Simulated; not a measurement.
A set of 12 reactions (redistribution), with CCSD(T)/CBS values in kJ/mol:

```csv
reaction,ΔE
`NB(N)F` + `CC(C)[O][Sn][F]` → `CC(C)OB(N)N` + `[F][Sn][F]`,0.7
`F[SiH2][O][GeH2][Cl]` + `C=C[SiH2][SiH2]Cl` → `C=C[SiH2][SiH2]F` + `Cl[SiH2][O][GeH2][Cl]`,16.8
`[NH2][InH][NH2]` + `C[CH2][Cd][OH]` → `C[CH2][InH][NH2]` + `[NH2][Cd][OH]`,23.6
`C[SiH2]B(C)C` + `CNB[SiH3]` → `CNB(C)C` + `C[SiH2]B[SiH3]`,14.3
`[F][Ga]([F])[Cl]` + `C[Se]B(Cl)Cl` → `C[Se][Ga]([F])[F]` + `ClB(Cl)Cl`,-2.0
`[Cl][Ge]([Cl])([Cl])[I]` + `N#CB(Cl)Cl` → `N#[C][Ge]([Cl])([Cl])[Cl]` + `ClB(Cl)I`,55.8
`C#[C][Ti]([F])([F])[F]` + `FB1CB1Cl` → `C#[C][Ti]([F])([F])[Cl]` + `FB1CB1F`,-12.0
`CO[SiH](N)Cl` + `BO[SiH2]N` → `N[SiH2]O[SiH](N)Cl` + `BOC`,-30.8
`Cl[SiH2][NH][GeH2][Cl]` + `C[SiH2][SiH](F)Cl` → `F[SiH](Cl)[GeH2][Cl]` + `C[SiH2]N[SiH2]Cl`,-43.7
`[AlH2][CH2][GaH2]` + `C[SiH](O)[SiH3]` → `C[SiH](O)[GaH2]` + `[AlH2][CH2][SiH3]`,0.0
`C[N](C)[AlH][F]` + `[CH3][In]([Cl])[C]#N` → `C[N](C)[AlH][Cl]` + `[CH3][In]([F])[C]#N`,74.3
`FCB1N[SiH2]1` + `[OH][Al]([OH])[SH]` → `OB1N[SiH2]1` + `[OH][Al]([SH])[CH2]F`,57.1
```

Gas-phase electronic energies from the program, PBE0-D4/def2-TZVP geometries. CCSD(T)/CBS is the MP2 limit (def2-TZVPP, def2-QZVPP) plus CCSD(T) − MP2 in def2-TZVPP, frozen cores. This one scheme is used for every species. Functionals use def2-TZVPP. B3LYP here is the variant with VWN-RPA as its local correlation; programs differ in this. Elements past krypton have def2 core potentials. For Cd, Ga, Ge, I, In, Se, Sn, Ti outer-core shells are correlated without core-valence functions, which leaves a few kJ/mol of doubt a bond. Scalar relativity is left out up to krypton. Each species was taken in one conformer, which may not be the lowest.

(1) Give the mean, mean absolute and largest difference (level minus CCSD(T)/CBS, kJ/mol) for: PBE-D4, r2SCAN-D4, PBE0-D4, B3LYP-D4, ωB97X-V, B2PLYP, PBE, B3LYP, HF/def2-TZVPP, MP2/def2-TZVPP, SCS-MP2/def2-TZVPP, CCSD/def2-TZVPP, MP2/def2-QZVPP, HF/CBS(def2). (Estimate.)

The largest T1 diagnostic in the set is 0.023, for `C#[C][Ti]([F])([F])[Cl]` (customary mark 0.02).

CCSD(T)/CBS is a level of theory with its own doubt, and the functionals carry their triple-zeta basis error, so these figures describe this set and don't rank the functionals.

Answers

(1) Computed: 
```tsv
level	mean	mean absolute	largest
PBE-D4	-0.8	5.0	-13.8
r2SCAN-D4	0.0	2.5	7.9
PBE0-D4	-0.4	3.0	-9.4
B3LYP-D4	-0.7	3.6	13.6
ωB97X-V	-0.5	2.9	8.1
B2PLYP	0.4	2.1	5.1
PBE	-0.4	5.3	-14.1
B3LYP	-0.2	4.0	12.5
HF/def2-TZVPP	0.2	4.6	9.6
MP2/def2-TZVPP	1.7	2.9	-6.6
SCS-MP2/def2-TZVPP	1.1	2.7	-6.1
CCSD/def2-TZVPP	0.6	2.1	-4.8
MP2/def2-QZVPP	1.2	1.9	3.5
HF/CBS(def2)	0.0	5.0	9.8
```

Wall-clock times of runs on species here (3 to 18 atoms): PBE-D4/def2-TZVPP single point (48 runs), 0.65 to 11 s each on 2 to 4 threads, plus one NVIDIA H100 GPU for 4 of the runs; B3LYP-D4/def2-TZVPP single point (48 runs), 0.9 to 12 s each on 2 to 4 threads, plus one NVIDIA H100 GPU for 4 of the runs; MP2/def2-QZVPP single point (40 runs), 5 to 50 s each on 2 to 4 threads, plus one NVIDIA H100 GPU for 4 of the runs; PBE0-D4/def2-TZVP vibrational analysis (38 runs), 8 s to 4.8 min each on 2 to 4 threads, plus one NVIDIA H100 GPU for one of the runs. They ran on various AMD EPYC, Arm Neoverse and Intel Xeon processors (where recorded). Some hosts and some GPUs were shared, so the times are rough. The program was a development build.
